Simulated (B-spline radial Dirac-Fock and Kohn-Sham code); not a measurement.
**Form factor and incoherent scattering function of Pr⁵⁺**

System: the Pr⁵⁺ ion in the configuration [Kr] 4d10 5s2 5p6, inside a Watson sphere of charge -5 and radius 2 Å (a model of the Madelung potential; inside it an electron's potential energy is raised by 36.0 eV).

Method: relativistic Hartree-Fock (Dirac-Fock) wave functions, averaged over the configuration. Computed with a radial atomic solver. f₀ is the Fourier transform of the spherical electron density, S the Waller-Hartree incoherent function, and s = sin θ/λ.

| s (Å⁻¹) | f₀ | S |
| --- | --- | --- |
| 0 | 54.000 | 0.000 |
| 0.08 | 52.563 | 1.409 |
| 0.1 | 51.801 | 2.113 |
| 0.12 | 50.911 | 2.903 |
| 0.14 | 49.915 | 3.749 |
| 0.16 | 48.834 | 4.627 |
| 0.19 | 47.105 | 5.968 |
| 0.23 | 44.705 | 7.740 |
| 0.27 | 42.321 | 9.459 |
| 0.32 | 39.507 | 11.505 |
| 0.38 | 36.487 | 13.759 |
| 0.45 | 33.464 | 16.048 |
| 0.53 | 30.532 | 18.255 |
| 0.63 | 27.398 | 20.660 |
| 0.75 | 24.194 | 23.339 |
| 0.89 | 21.163 | 26.264 |
| 1.06 | 18.436 | 29.436 |
| 1.25 | 16.272 | 32.387 |
| 1.49 | 14.145 | 35.251 |
| 1.76 | 11.985 | 37.684 |
| 2.09 | 9.607 | 40.041 |
| 2.48 | 7.475 | 42.292 |
| 2.94 | 5.954 | 44.397 |

f₀ starts at the number of electrons, 54, and has fallen to half at s ≈ 0.64 Å⁻¹. The sum of ⟨r²⟩ over the electrons is 31.62 bohr².
